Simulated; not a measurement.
Basis-set extrapolation for CH7BO2SSi (`C[SiH2]SB(O)O`) (PBE0-D4/def2-TZVP geometry, frozen core). Multiplicity 1, RHF reference.

|  | def2-TZVPP | def2-QZVPP |
| --- | --- | --- |
| HF | -903.121208 | -903.151474 |
| MP2 correlation | -1.052412 | -1.134721 |
| CCSD(T) correlation | -1.146286 | not run |

Energies in hartree. Use E(X) = E(∞) + A·exp(−7.88·√X) for Hartree–Fock and E(X) = E(∞) + B·X^(−2.97) for correlation, with X = 3 and 4, and add CCSD(T) minus MP2 of the smaller set to the MP2 limit.

Q: What is the CCSD(T) energy at the basis-set limit?

A: HF limit: -903.151474 + (-0.030266) × 0.13774 = -903.15564. MP2 limit: -1.134721 + (-0.082309) × 0.74074 = -1.19569. Higher-order term: -1.146286 − (-1.052412) = -0.09387. Total: -904.44520 hartree, 466.6 kJ/mol below CCSD(T)/def2-TZVPP.

Wall-clock time of a run on this molecule: PBE0-D4/def2-TZVP relaxation, 35 s. It ran on one NVIDIA H100 GPU, with 2 threads of AMD EPYC 7R13. Shared host and GPU; development build.
